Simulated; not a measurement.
Final energies of [Hf(OH)3]+ ([OH][Hf+]([OH])[OH]) in kcal/mol relative to the state "singlet", each level at its own relaxed geometry (unnamed code in def2-TZVP with def2 ECPs; open shells unrestricted; singlets unrestricted at PBE, unrestricted at r2SCAN, unrestricted at B3LYP (VWN5), unrestricted at PBE0). A star marks a level that ends at another structure (bonds, symmetry or shape) than PBE0. An optimiser finds the nearest stationary point, so a lower structure may exist.

The multiplicity alone is fixed; the levels may sit in different spatial states of the open shells.

The structure taken as zero, at PBE0/def2-TZVP with def2 ECPs:

```xyz
7

Hf     0.2395     0.5038     0.3461
O      1.6852    -0.2415    -0.5768
H      2.2769    -0.7594    -1.1244
O     -0.5004    -0.6871     1.5834
H     -0.9269    -1.4105     2.0451
O     -1.0474     1.2158    -0.8089
H     -1.7271     1.3788    -1.4644
```
Charge +1, spin multiplicity 1.

| state | ends at PBE0 as | PBE | r2SCAN | B3LYP (VWN5) | PBE0 |
|---|---|---|---|---|---|
| triplet | bonds of the start, trigonal planar (Cs) | 89.1* | 92.0* | 95.6* | 97.4 |
| singlet | bonds of the start, pyramidal, angles summing to 337° (C3v) | 0.0 | 0.0 | 0.0 | 0.0 |

* triplet, PBE: same bonds, trigonal planar (D3h); against PBE0: Hf–O 1.96 against 1.87/2.30 Å; sorted bond angles differing by up to 41°, perhaps another electronic state.
* triplet, r2SCAN: same bonds, trigonal planar (D3h); against PBE0: Hf–O 1.96 against 1.87/2.30 Å; sorted bond angles differing by up to 41°, perhaps another electronic state.
* triplet, B3LYP (VWN5): same bonds, T-shaped (C1); against PBE0: Hf–O 1.89/1.94/2.10 against 1.87/2.30 Å; sorted bond angles differing by up to 43°, perhaps another electronic state.

Spin–orbit coupling is left out, which matters for heavy atoms.
